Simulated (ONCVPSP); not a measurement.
# Md: excitation energies, all-electron against ONCV

- Element: mendelevium
- Generator: ONCVPSP 4.0.1
- Type: optimised norm-conserving Vanderbilt (ONCV)
- Functional: PBE
- Relativity: scalar-relativistic
- Frozen core: [Xe] 4f14 5d10
- Valence charge: 23
- Reference configuration: 5f13 6s2 6p6 7s2
- Partial waves: 6s+7s: rc 2.05 bohr, ncon 3, nbas 6, qcut 7.6 1/bohr, 2 projectors; 6p: rc 1.60 bohr, ncon 3, nbas 6, qcut 5.8 1/bohr, 2 projectors, debl 1.2 Ha; d scattering state at 0.14 Ha: rc 2.10 bohr, ncon 3, nbas 6, qcut 4.9 1/bohr, 2 projectors, debl 1.9 Ha; 5f: rc 1.50 bohr, ncon 4, nbas 8, qcut 13.4 1/bohr, 2 projectors, debl 1.8 Ha
- Local potential: polynomial inside 1.20 bohr (lpopt 3, dvloc0 2 Ha)
- Core correction: Teter function fitted to the true core (icmod 2), fcfact 0.65

In the d channel the program set the typed energies aside and used 0.050, 1.950 Ha.

Energies are relative to the spin-unpolarised reference configuration 5f13 6s2 6p6 7s2; without spin polarisation the order of configurations can differ from experiment.

```csv
valence configuration,charge,ΔE all-electron (eV),error AE − PS (meV)
5f13 6s2 6p6 7s1,+1,6.809,-5.0
5f13 6s2 6p6 7s0,+2,19.594,-13
5f12 6s2 6p6 7s0,+3,47.549,+21
5f12 6s2 6p6 7s2,+1,11.748,+58
```

Levels in the configuration 5f13 6s2 6p6 7s0:

| level | all-electron (eV) | pseudo (eV) |
| --- | --- | --- |
| 5f | -20.321 | -20.331 |
| 6s | -77.051 | -77.041 |
| 6p | -40.202 | -40.194 |

Note: no bound ghost flagged; GHOST(+) flagged for s at 81.9 eV, p at 191.9 eV.

Run time: the ONCVPSP run behind this took 8.6 s on one thread (processor not recorded).
